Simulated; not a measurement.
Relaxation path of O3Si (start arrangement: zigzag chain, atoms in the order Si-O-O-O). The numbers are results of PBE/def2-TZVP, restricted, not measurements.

```xyz
4

Si    -0.3649     0.0000    -1.9050
O      0.3649     0.0000    -0.6350
O     -0.3649     0.0000     0.6350
O      0.3649     0.0000     1.9050
```
Charge 0, spin multiplicity 1.

Energy above the end point at the optimiser's evaluations (trial steps that it rejected included):

```
evaluation | kcal/mol
        1 | ############################## 62.75
        2 | ################### 39.88
        3 | ######### 18.67
        4 | ### 5.34
        6 |  0.40
        7 |  0.13
        8 |  0.07
        9 |  0.01
       10 |  0.01
       11 |  0.01
       13 |  0.00
       14 |  0.03
       15 |  0.00
       16 |  0.00
       17 |  0.00
       18 |  0.00
       20 |  0.00
       21 |  0.00
       22 |  0.00
       23 |  0.00
```

Distances along the way (Å):

| evaluation | O2–O3 |
|---|---|
| 1 | 1.46 |
| 5 | 2.37 |
| 9 | 2.62 |
| 14 | 2.61 |
| 18 | 2.62 |
| 23 | 2.62 |

Outcome: it ends as a complex of OSi + O2 (closest contact O2···O3 2.6 Å); very flat minimum (lowest mode 16 cm⁻¹; its symmetry is not resolved) (Cs). The multiplicity was held at 1; other spin states were not compared, and one may lie lower. Distances between the pieces and their soft modes are only loosely converged. Another start of this set ends 63.4 kcal/mol lower at this level (planar, 3 bonds (3 O with 1 neighbour, 1 Si with 3 neighbours); D3h).
